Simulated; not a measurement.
Si(Cl)(F)2(NCO) (CClF2NOSi), SMILES O=C=N[Si](F)(F)Cl.

Geometry optimised at B3LYP-D3(BJ)/def2-SVP. This is a generated structure with no PubChem entry under its InChIKey; it may be hypothetical. One conformer was computed; it need not be the lowest.

Two levels are set side by side: PBE/def2-SVPD and CAM-B3LYP/def2-SVPD. Energy differences of separate SCF runs at the same geometry; the states with an electron removed or added have multiplicity 2 and 2. Differences are taken from unrounded values.

| quantity | CAM-B3LYP | PBE | PBE minus CAM-B3LYP |
|---|---|---|---|
| vertical ionisation energy (eV) | 12.15 | 11.40 | -0.75 |
| vertical singlet–triplet gap (eV) | 6.74 | 6.46 | -0.28 |
